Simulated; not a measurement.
Vertical singlet–triplet gap (eV) of eight silicon and germanium compounds: PBE beside PBE0, computed with an electronic-structure code for isolated molecules in the bases named; differences from unrounded values. The eight are the first of their class met in an unordered collection, after screening for sound electronic states; none was chosen by its value. Functionals give these values as differences of separate SCF runs (ΔSCF), EOM-CCSD as a root; each molecule has one DFT geometry for both levels.

```csv
molecule,basis,PBE0
"CH4ClFOSi, SMILES C[Si](O)(Cl)F",def2-SVPD,7.95
"SiHFBr2, SMILES F[SiH](Br)Br",def2-SVPD,6.25
"Si(F)3(GeH3) (F₃GeH₃Si), SMILES F[Si](F)(F)[GeH3]",def2-SVPD,6.94
"Si(Cl)(Br)(NH2)2 (BrClH4N2Si), SMILES N[Si](N)(Cl)Br",def2-SVPD,6.46
"methoxysilylmethanol (C₂H₈O₂Si), SMILES CO[SiH2]CO",def2-TZVPD,5.71
"silolane (C4H10Si), SMILES C1CC[SiH2]C1",def2-SVPD,7.18
"C₂H₁₀FNSi₂, SMILES FC[SiH2]NC[SiH3]",def2-SVPD,5.35
"C2H3Cl2FSi, SMILES C=C[Si](F)(Cl)Cl",def2-SVPD,4.10
```

Q: Estimate the PBE values and say how PBE differs from PBE0 over the set. (An estimate is asked for; the answer gives what the named calculation found.)

A: 
```
molecule                                               PBE  difference
----------------------------------------------------  ----  ----------
CH4ClFOSi, SMILES C[Si](O)(Cl)F                       7.29       -0.65
SiHFBr2, SMILES F[SiH](Br)Br                          5.83       -0.42
Si(F)3(GeH3) (F₃GeH₃Si), SMILES F[Si](F)(F)[GeH3]     6.66       -0.29
Si(Cl)(Br)(NH2)2 (BrClH4N2Si), SMILES N[Si](N)(Cl)Br  5.71       -0.75
methoxysilylmethanol (C₂H₈O₂Si), SMILES CO[SiH2]CO    5.23       -0.48
silolane (C4H10Si), SMILES C1CC[SiH2]C1               6.76       -0.42
C₂H₁₀FNSi₂, SMILES FC[SiH2]NC[SiH3]                   4.94       -0.41
C2H3Cl2FSi, SMILES C=C[Si](F)(Cl)Cl                   4.27        0.17
```
PBE lies below PBE0 in 7 and above it in 1 of the eight; the mean signed difference is -0.41 and the largest -0.75 eV.
